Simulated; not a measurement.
Values are calculated unless marked as measured or tabulated.
The nuclear charge of the americium ion Am+ is varied continuously with 94 electrons held in [Rn] 5f7 7s1. Code: a radial shooting solver on a logarithmic mesh with Libxc functionals. Model: Dirac Kohn-Sham, LDA (Slater exchange, Perdew-Wang correlation), spin-unpolarised, spherical densities, finite nucleus; open shells fill j = l - 1/2 first; Fermi nuclear charge, rms radius 5.9048 fm. By the Hellmann-Feynman theorem dE/dZ = E(electron-nucleus)/Z, the electronic potential at the nucleus (averaged over a nucleus of fixed radius).

Z     E (hartree)  E(electron-nucleus)/Z (hartree)   HOMO  e(HOMO) (eV)  <r> HOMO (bohr)
94.6  -30148.6092                         -827.583  5f7/2        -3.731            1.498
94.8  -30314.4433                         -830.758  5f7/2        -5.837            1.439
95    -30480.9129                         -833.939  5f7/2        -8.112            1.392
95.2  -30648.0195                         -837.128  5f7/2       -10.530            1.353
95.4  -30815.7646                         -840.324  7s1/2       -12.191            3.496
95.6  -30984.1497                         -843.529  7s1/2       -13.726            3.410
95.8  -31153.1766                         -846.742  7s1/2       -15.315            3.330
96    -31322.8473                         -849.965  7s1/2       -16.954            3.256

The central difference of E at Z = 95 is -833.941 hartree, to compare with the third column; the second derivative is -15.9 hartree.

Timing: 8 timed runs behind this took 0.26 to 0.28 s of wall time each (median 0.27 s), on one thread (processor not recorded).
